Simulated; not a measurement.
Species: the platinum ion Pt4+. Configuration: [Xe] 4f14 5d4 6d2 (not the ground configuration).

Calculated with a radial shooting solver on a logarithmic mesh with Libxc functionals: scalar-relativistic Kohn-Sham, SOGGA, spin-polarised, spherical densities, point nucleus; open shells are filled with parallel spins first (spin-orbit coupling, left out, can overturn this in heavy ions).

Energy parts (Ry):
total: -36802.7894
kinetic: 41055.6952
electron-nucleus: -91119.0868
Hartree: 13952.8273
exchange-correlation: -692.2252

Orbitals (lengths in bohr, moments of r in powers of bohr):
orbital	occ.	eigenvalue (Ry)	<r>
1s down	1	-5768.125	0.01715
1s up	1	-5768.125	0.01715
2s up	1	-1017.476	0.07236
2s down	1	-1017.446	0.07236
2p up	3	-882.4590	0.06524
2p down	3	-882.4348	0.06524
3s up	1	-242.7984	0.1871
3s down	1	-242.7860	0.1871
3p up	3	-203.4895	0.1882
3p down	3	-203.4760	0.1882
3d up	5	-160.8844	0.1705
3d down	5	-160.8626	0.1705
4s up	1	-56.06796	0.4151
4s down	1	-56.03914	0.4151
4p up	3	-43.17572	0.4420
4p down	3	-43.14796	0.4419
4d up	5	-27.53109	0.4683
4d down	5	-27.49813	0.4680
5s up	1	-12.42923	0.9411
5s down	1	-12.21772	0.9352
4f up	7	-10.13931	0.5149
4f down	7	-10.09010	0.5123
5p up	3	-8.97063	1.069
5p down	3	-8.71212	1.062
5d up	4	-4.90627	1.353
5d down	0	-4.60802	1.353
6s up	0	-3.82940	2.090
6s down	0	-3.57881	2.080
6p up	0	-2.94293	2.466
6d up	2	-1.92631	3.216

The highest occupied level is 6d up at -26.209 eV. The configuration is held as typed, so some empty levels lie below it. Summed over all electrons, <r^2> = 50.41 bohr^2, which gives a Langevin (diamagnetic) susceptibility term of -39.9 x 10^-6 cm^3/mol.

Timing: the calculation behind this took 0.44 s of wall time on one thread (processor not recorded).
